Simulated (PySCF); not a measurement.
Al(H)(OMe)(OSiH3) (CH7AlO2Si), SMILES [O]([AlH][O][SiH3])C. Heavy atoms are numbered as in [AlH:1]([O:3][CH3:4])[O:8][SiH3:9]. Hydrogens are named by the atom that carries them.

The structure is a stationary point at B3LYP-D3(BJ)/def2-SVP. The values are those of a single conformer.

These are PBE/def2-TZVP (PySCF) values and carry that method's errors.

Atomic charges (e), one atom of each kind:

```
atom        meta-Löwdin  Löwdin    IAO
----------  -----------  ------  -----
Al1 (AlH)          0.96    0.05   1.08
H on Al1          -0.13   -0.10  -0.20
O3                -0.59    0.10  -0.63
C4 (CH3)          -0.12   -0.38  -0.20
H on C4            0.11    0.11   0.14
O8                -0.81    0.02  -0.87
Si9 (SiH3)         0.70    0.12   0.83
H on Si9          -0.11   -0.04  -0.14
```
